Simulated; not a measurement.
## Nudged elastic band run: C₃H₈BN

Input:

```yaml
crystal:
  periodic: [false, false, false]
  atoms:
    - { symbol: B, position_ang: [-1.977494, 0.347295, -0.358093] }
    - { symbol: "N", position_ang: [-0.844976, 0.517701, 0.448099] }
    - { symbol: C, position_ang: [0.471972, 0.040591, 0.29159] }
    - { symbol: C, position_ang: [1.415666, 0.329099, 1.204648] }
    - { symbol: C, position_ang: [0.750475, -0.790148, -0.927738] }
    - { symbol: H, position_ang: [-3.004324, 0.866808, 0.002851] }
    - { symbol: H, position_ang: [-1.920777, -0.295643, -1.373012] }
    - { symbol: H, position_ang: [-0.953369, 1.070894, 1.294105] }
    - { symbol: H, position_ang: [1.192643, 0.935875, 2.087118] }
    - { symbol: H, position_ang: [2.436328, -0.036589, 1.089834] }
    - { symbol: H, position_ang: [1.802873, -1.101942, -0.944157] }
    - { symbol: H, position_ang: [0.116016, -1.691002, -0.949725] }
    - { symbol: H, position_ang: [0.535468, -0.227639, -1.850722] }
basis:
  gaussian: { orbitals: def2-SVP }
hamiltonian:
  xc: b3lyp
  dispersion: d4
neb:
  order_check: false
  images: 5
  f_tol: 0.05
  max_iterations: 60
  final_atoms:
    - { symbol: B, position_ang: [-2.41036101, 0.03707095, -0.02635193] }
    - { symbol: "N", position_ang: [-1.05272154, 0.01571563, -0.01251697] }
    - { symbol: C, position_ang: [0.20190103, -0.0049487, 0.00243576] }
    - { symbol: C, position_ang: [0.99449556, 0.54802694, 1.16641216] }
    - { symbol: C, position_ang: [1.00342992, -0.58572207, -1.14170746] }
    - { symbol: H, position_ang: [-2.98423453, 0.99212662, -0.4993636] }
    - { symbol: H, position_ang: [-3.02272323, -0.89978379, 0.43481254] }
    - { symbol: H, position_ang: [1.68795803, 1.33284101, 0.820005] }
    - { symbol: H, position_ang: [0.32850287, 0.96572488, 1.93230166] }
    - { symbol: H, position_ang: [1.61203411, -0.24684638, 1.61816992] }
    - { symbol: H, position_ang: [1.65602165, -1.39763556, -0.77859154] }
    - { symbol: H, position_ang: [0.34257871, -0.97623148, -1.92618633] }
    - { symbol: H, position_ang: [1.66361942, 0.18496195, -1.5746212] }
  initial_path:
    images:
      - { positions_ang: [[-1.977494, 0.347295, -0.358093], [-0.844976, 0.517701, 0.448099], [0.471972, 0.040591, 0.29159], [1.415666, 0.329099, 1.204648], [0.750475, -0.790148, -0.927738], [-3.004324, 0.866808, 0.002851], [-1.920777, -0.295643, -1.373012], [-0.953369, 1.070894, 1.294105], [1.192643, 0.935875, 2.087118], [2.436328, -0.036589, 1.089834], [1.802873, -1.101942, -0.944157], [0.116016, -1.691002, -0.949725], [0.535468, -0.227639, -1.850722]] }
      - { positions_ang: [[-2.02010872, 0.31436987, -0.3671046], [-0.89507959, 0.51966563, 0.48699629], [0.42078213, 0.04491079, 0.30538616], [1.39910415, 0.32942049, 1.22227439], [0.73688877, -0.77325518, -0.92067859], [-3.07837473, 0.82251726, -0.04397607], [-1.94081418, -0.29932853, -1.38116199], [-0.56047975, 1.0537481, 1.17625587], [1.14755118, 0.92237098, 2.12328057], [2.39560149, -0.03171681, 1.11110522], [1.79156452, -1.07612128, -0.92468938], [0.11621769, -1.67800777, -0.93670187], [0.50764805, -0.18327356, -1.836188]] }
      - { positions_ang: [[-2.06272345, 0.28144474, -0.3761162], [-0.94518318, 0.52163026, 0.52589359], [0.36959225, 0.04923059, 0.31918232], [1.38254231, 0.32974199, 1.23990077], [0.72330254, -0.75636236, -0.91361917], [-3.15242546, 0.77822652, -0.09080314], [-1.96085136, -0.30301407, -1.38931198], [-0.16759051, 1.0366022, 1.05840674], [1.10245937, 0.90886695, 2.15944314], [2.35487497, -0.02684462, 1.13237644], [1.78025604, -1.05030055, -0.90522176], [0.11641937, -1.66501353, -0.92367873], [0.4798281, -0.13890811, -1.82165399]] }
      - { positions_ang: [[-2.10533817, 0.24851961, -0.38512781], [-0.99528677, 0.52359488, 0.56479088], [0.31840238, 0.05355038, 0.33297847], [1.36598046, 0.33006348, 1.25752716], [0.70971631, -0.73946954, -0.90655976], [-3.22647619, 0.73393578, -0.13763021], [-1.98088854, -0.3066996, -1.39746197], [0.22529874, 1.0194563, 0.94055761], [1.05736755, 0.89536293, 2.1956057], [2.31414846, -0.02197242, 1.15364766], [1.76894756, -1.02447983, -0.88575414], [0.11662106, -1.6520193, -0.9106556], [0.45200814, -0.09454267, -1.80711999]] }
      - { positions_ang: [[-2.20701245, 0.17803672, -0.26553585], [-1.01443169, 0.3543018, 0.37235493], [0.2795686, 0.03405069, 0.22279757], [1.24215216, 0.40271797, 1.22715549], [0.80762085, -0.68822038, -0.98494233], [-3.14572897, 0.81999939, -0.25820801], [-2.32816677, -0.50439433, -0.7867038], [0.71285184, 1.12391787, 0.9003734], [0.81441266, 0.91881691, 2.10783769], [2.08011034, -0.09693041, 1.30848841], [1.73130559, -1.14886507, -0.85003327], [0.19194028, -1.42675669, -1.24916584], [0.85587857, -0.00137447, -1.72962039]] }
      - { positions_ang: [[-2.30868673, 0.10755383, -0.14594389], [-1.03357661, 0.18500872, 0.17991898], [0.24073482, 0.01455099, 0.11261666], [1.11832386, 0.47537245, 1.19678383], [0.90552539, -0.63697123, -1.0633249], [-3.06498175, 0.906063, -0.3787858], [-2.675445, -0.70208906, -0.17594563], [1.20040493, 1.22837944, 0.8601892], [0.57145777, 0.94227089, 2.02006967], [1.84607222, -0.17188839, 1.46332916], [1.69366362, -1.27325031, -0.81431241], [0.2672595, -1.20149409, -1.58767609], [1.259749, 0.09179374, -1.6521208]] }
      - { positions_ang: [[-2.41036101, 0.03707095, -0.02635193], [-1.05272154, 0.01571563, -0.01251697], [0.20190103, -0.0049487, 0.00243576], [0.99449556, 0.54802694, 1.16641216], [1.00342992, -0.58572207, -1.14170746], [-2.98423453, 0.99212662, -0.4993636], [-3.02272323, -0.89978379, 0.43481254], [1.68795803, 1.33284101, 0.820005], [0.32850287, 0.96572488, 1.93230166], [1.61203411, -0.24684638, 1.61816992], [1.65602165, -1.39763556, -0.77859154], [0.34257871, -0.97623148, -1.92618633], [1.66361942, 0.18496195, -1.5746212]] }
```

Launched with:

```bash
$ dft run input.yaml --threads 2 --pin off --max-ram 3072MiB --backend cpu --events-out ev --progress --plain --runs-dir out
```

Output, in part (warnings, iteration lines, the closing report on the highest movable image, with atoms numbered from 0):

```
NEB end point (image 0): max|allowed force component| = 3.365e-3 eV/Å (the criterion of neb.relax_end_points is 1.000e-2)
NEB end point (image 6): max|allowed force component| = 3.676e-3 eV/Å (the criterion of neb.relax_end_points is 1.000e-2)
NEB iter   1: max|band force component| = 1.824e1 eV/Å  barrier→ = 8.0717 eV  barrier← = 8.0577 eV  Δτ_max = 0.2000 Å  (190 SCF iters)
NEB iter   2: max|band force component| = 4.115e0 eV/Å  barrier→ = 4.2328 eV  barrier← = 4.2188 eV  Δτ_max = 0.1926 Å  (151 SCF iters)
NEB iter   3: max|band force component| = 2.048e0 eV/Å  barrier→ = 3.9387 eV  barrier← = 3.9247 eV  Δτ_max = 0.2000 Å  (149 SCF iters)
NEB iter   4: max|band force component| = 1.928e0 eV/Å  barrier→ = 3.6259 eV  barrier← = 3.6119 eV  Δτ_max = 0.1965 Å  (151 SCF iters)
NEB iter   5: max|band force component| = 2.057e0 eV/Å  barrier→ = 2.7147 eV  barrier← = 2.7007 eV  Δτ_max = 0.0995 Å  (152 SCF iters)
NEB iter   6: max|band force component| = 1.920e0 eV/Å  barrier→ = 2.1323 eV  barrier← = 2.1182 eV  Δτ_max = 0.0996 Å  (149 SCF iters)
NEB iter   7: max|band force component| = 1.383e0 eV/Å  barrier→ = 1.9960 eV  barrier← = 1.9819 eV  Δτ_max = 0.1994 Å  (151 SCF iters)
NEB iter   8: max|band force component| = 6.161e-1 eV/Å  barrier→ = 1.7779 eV  barrier← = 1.7639 eV  Δτ_max = 0.2000 Å  (148 SCF iters)
NEB iter   9: max|band force component| = 1.068e0 eV/Å  barrier→ = 1.4743 eV  barrier← = 1.4603 eV  Δτ_max = 0.1000 Å  (149 SCF iters)
NEB iter  10: max|band force component| = 6.849e-1 eV/Å  barrier→ = 1.4440 eV  barrier← = 1.4300 eV  Δτ_max = 0.1006 Å  (144 SCF iters)
NEB iter  11: max|band force component| = 2.741e0 eV/Å  barrier→ = 1.3967 eV  barrier← = 1.3827 eV  CI = image 3  Δτ_max = 0.1000 Å  (150 SCF iters)
NEB iter  12: max|band force component| = 2.864e0 eV/Å  barrier→ = 1.4979 eV  barrier← = 1.4839 eV  CI = image 3  Δτ_max = 0.1997 Å  (150 SCF iters)
NEB iter  13: max|band force component| = 2.434e0 eV/Å  barrier→ = 1.6991 eV  barrier← = 1.6851 eV  CI = image 3  Δτ_max = 0.1997 Å  (146 SCF iters)
NEB iter  14: max|band force component| = 2.712e0 eV/Å  barrier→ = 2.2523 eV  barrier← = 2.2382 eV  CI = image 3  Δτ_max = 0.1981 Å  (147 SCF iters)
NEB iter  15: max|band force component| = 2.575e0 eV/Å  barrier→ = 2.2989 eV  barrier← = 2.2849 eV  CI = image 3  Δτ_max = 0.1996 Å  (147 SCF iters)
NEB iter  16: max|band force component| = 2.660e0 eV/Å  barrier→ = 2.6488 eV  barrier← = 2.6347 eV  CI = image 3  Δτ_max = 0.1986 Å  (147 SCF iters)
NEB iter  17: max|band force component| = 2.818e0 eV/Å  barrier→ = 2.8869 eV  barrier← = 2.8728 eV  CI = image 3  Δτ_max = 0.1987 Å  (148 SCF iters)
NEB iter  18: max|band force component| = 2.763e0 eV/Å  barrier→ = 3.0852 eV  barrier← = 3.0712 eV  CI = image 3  Δτ_max = 0.1992 Å  (150 SCF iters)
NEB iter  19: max|band force component| = 2.357e0 eV/Å  barrier→ = 3.1873 eV  barrier← = 3.1732 eV  CI = image 3  Δτ_max = 0.1983 Å  (150 SCF iters)
NEB iter  20: max|band force component| = 1.681e0 eV/Å  barrier→ = 3.1389 eV  barrier← = 3.1249 eV  CI = image 3  Δτ_max = 0.1975 Å  (148 SCF iters)
NEB iter  21: max|band force component| = 1.049e0 eV/Å  barrier→ = 3.1830 eV  barrier← = 3.1690 eV  CI = image 3  Δτ_max = 0.2000 Å  (149 SCF iters)
NEB iter  22: max|band force component| = 5.836e-1 eV/Å  barrier→ = 3.1741 eV  barrier← = 3.1601 eV  CI = image 3  Δτ_max = 0.1265 Å  (150 SCF iters)
NEB iter  23: max|band force component| = 4.592e-1 eV/Å  barrier→ = 3.1368 eV  barrier← = 3.1228 eV  CI = image 3  Δτ_max = 0.1985 Å  (151 SCF iters)
NEB iter  24: max|band force component| = 3.208e-1 eV/Å  barrier→ = 3.0934 eV  barrier← = 3.0794 eV  CI = image 3  Δτ_max = 0.1556 Å  (145 SCF iters)
NEB iter  25: max|band force component| = 3.642e-1 eV/Å  barrier→ = 3.0842 eV  barrier← = 3.0702 eV  CI = image 3  Δτ_max = 0.0779 Å  (149 SCF iters)
NEB iter  26: max|band force component| = 2.664e-1 eV/Å  barrier→ = 3.0740 eV  barrier← = 3.0600 eV  CI = image 3  Δτ_max = 0.0784 Å  (152 SCF iters)
NEB iter  27: max|band force component| = 2.550e-1 eV/Å  barrier→ = 3.0647 eV  barrier← = 3.0507 eV  CI = image 3  Δτ_max = 0.0391 Å  (151 SCF iters)
NEB iter  28: max|band force component| = 1.912e-1 eV/Å  barrier→ = 3.0615 eV  barrier← = 3.0475 eV  CI = image 3  Δτ_max = 0.0391 Å  (154 SCF iters)
NEB iter  29: max|band force component| = 1.471e-1 eV/Å  barrier→ = 3.0635 eV  barrier← = 3.0495 eV  CI = image 3  Δτ_max = 0.0391 Å  (153 SCF iters)
NEB iter  30: max|band force component| = 1.619e-1 eV/Å  barrier→ = 3.0617 eV  barrier← = 3.0477 eV  CI = image 3  Δτ_max = 0.0391 Å  (154 SCF iters)
NEB iter  31: max|band force component| = 1.602e-1 eV/Å  barrier→ = 3.0595 eV  barrier← = 3.0455 eV  CI = image 3  Δτ_max = 0.0782 Å  (156 SCF iters)
NEB iter  32: max|band force component| = 1.693e-1 eV/Å  barrier→ = 3.0561 eV  barrier← = 3.0421 eV  CI = image 3  Δτ_max = 0.0781 Å  (151 SCF iters)
NEB iter  33: max|band force component| = 1.694e-1 eV/Å  barrier→ = 3.0538 eV  barrier← = 3.0398 eV  CI = image 3  Δτ_max = 0.0782 Å  (152 SCF iters)
NEB iter  34: max|band force component| = 1.861e-1 eV/Å  barrier→ = 3.0535 eV  barrier← = 3.0395 eV  CI = image 3  Δτ_max = 0.0391 Å  (152 SCF iters)
NEB iter  35: max|band force component| = 1.322e-1 eV/Å  barrier→ = 3.0516 eV  barrier← = 3.0375 eV  CI = image 3  Δτ_max = 0.0391 Å  (153 SCF iters)
NEB iter  36: max|band force component| = 1.438e-1 eV/Å  barrier→ = 3.0513 eV  barrier← = 3.0373 eV  CI = image 3  Δτ_max = 0.0391 Å  (132 SCF iters)
NEB iter  37: max|band force component| = 1.004e-1 eV/Å  barrier→ = 3.0511 eV  barrier← = 3.0371 eV  CI = image 3  Δτ_max = 0.0391 Å  (133 SCF iters)
NEB iter  38: max|band force component| = 8.257e-2 eV/Å  barrier→ = 3.0511 eV  barrier← = 3.0370 eV  CI = image 3  Δτ_max = 0.0391 Å  (131 SCF iters)
NEB iter  39: max|band force component| = 6.008e-2 eV/Å  barrier→ = 3.0511 eV  barrier← = 3.0371 eV  CI = image 3  Δτ_max = 0.0391 Å  (129 SCF iters)
NEB iter  40: max|band force component| = 5.021e-2 eV/Å  barrier→ = 3.0511 eV  barrier← = 3.0371 eV  CI = image 3  Δτ_max = 0.0391 Å  (130 SCF iters)
NEB iter  41: max|band force component| = 5.222e-2 eV/Å  barrier→ = 3.0511 eV  barrier← = 3.0370 eV  CI = image 3  Δτ_max = 0.0391 Å  (128 SCF iters)
NEB iter  42: max|band force component| = 5.880e-2 eV/Å  barrier→ = 3.0511 eV  barrier← = 3.0370 eV  CI = image 3  Δτ_max = 0.0195 Å  (123 SCF iters)
NEB iter  43: max|band force component| = 8.436e-2 eV/Å  barrier→ = 3.0510 eV  barrier← = 3.0370 eV  CI = image 3  Δτ_max = 0.0098 Å  (128 SCF iters)
NEB iter  44: max|band force component| = 5.015e-2 eV/Å  barrier→ = 3.0510 eV  barrier← = 3.0370 eV  CI = image 3  Δτ_max = 0.0195 Å  (107 SCF iters)
NEB iter  45: max|band force component| = 4.763e-2 eV/Å  barrier→ = 3.0510 eV  barrier← = 3.0370 eV  CI = image 3  Δτ_max = 0.0000 Å  (261 SCF iters)
Total energy: -5401.87876266 eV, -198.5153830027 hartree
Atom 0 at    -2.038009     0.514479    -0.400953 Å, force    -0.001529     0.002449    -0.001088 eV/Å
Atom 1 at    -0.841073     0.507893     0.331498 Å, force     0.001956     0.000228     0.001190 eV/Å
Atom 2 at     0.369712    -0.017835     0.173471 Å, force    -0.000812    -0.000707    -0.000499 eV/Å
Atom 3 at     1.187790     0.511990     1.223359 Å, force     0.000006     0.000092     0.000566 eV/Å
Atom 4 at     0.759440    -0.965628    -0.912356 Å, force     0.000209     0.000677    -0.000289 eV/Å
Atom 5 at    -3.072015     0.809764     0.146397 Å, force     0.000379    -0.000596    -0.000654 eV/Å
Atom 6 at    -2.009526     0.279529    -1.591504 Å, force    -0.000532    -0.001400     0.000434 eV/Å
Atom 7 at    -0.083568     1.239184     1.237537 Å, force    -0.000224    -0.000695     0.000499 eV/Å
Atom 8 at     0.883152     0.172390     2.223361 Å, force     0.000146     0.000190    -0.000088 eV/Å
Atom 9 at     2.276732     0.597789     1.115105 Å, force     0.000296     0.000039    -0.000186 eV/Å
Atom 10 at     1.839923    -0.899369    -1.104511 Å, force    -0.000122    -0.000021    -0.000098 eV/Å
Atom 11 at     0.551444    -1.999728    -0.586528 Å, force     0.000033    -0.000179     0.000111 eV/Å
Atom 12 at     0.196499    -0.785158    -1.840078 Å, force     0.000193    -0.000078     0.000103 eV/Å
Dipole moment:     0.395553    -0.309029    -0.042866 e Å
```

The forces met the threshold. The profile has 2 maxima (images 3, 5) with wells between them (image 4): this band takes more than one step, which may be the mechanism or a detour left from its start path. Neighbouring images differ by up to 3.0 eV, so the band resolves the path poorly. A vibrational analysis at the climbing image gives one clearly imaginary mode, 1971i cm⁻¹: a first-order saddle point. The orbitals stay closed-shell, which can raise the energy where a bond breaks towards radicals; this wasn't checked here.

Final band (atoms are numbered from 1 in the order of the input):

```json
{"image": "0", "path coordinate (Å)": "0.00", "energy (eV)": "0.00", "N2–H8 (Å)": "1.02", "C4–H8 (Å)": "2.48"}
{"image": "1", "path coordinate (Å)": "0.75", "energy (eV)": "0.07", "N2–H8 (Å)": "1.02", "C4–H8 (Å)": "2.42"}
{"image": "2", "path coordinate (Å)": "1.50", "energy (eV)": "0.84", "N2–H8 (Å)": "1.03", "C4–H8 (Å)": "2.10"}
{"image": "3", "path coordinate (Å)": "2.25", "energy (eV)": "3.05", "N2–H8 (Å)": "1.39", "C4–H8 (Å)": "1.46"}
{"image": "4", "path coordinate (Å)": "5.33", "energy (eV)": "0.06", "N2–H8 (Å)": "2.58", "C4–H8 (Å)": "1.10"}
{"image": "5", "path coordinate (Å)": "8.41", "energy (eV)": "0.08", "N2–H8 (Å)": "2.58", "C4–H8 (Å)": "1.10"}
{"image": "6", "path coordinate (Å)": "11.50", "energy (eV)": "0.01", "N2–H8 (Å)": "3.15", "C4–H8 (Å)": "1.10"}
```

The run took 18 min on 2 threads of Arm Neoverse N1, on a shared host, peak memory 0.27 GiB.
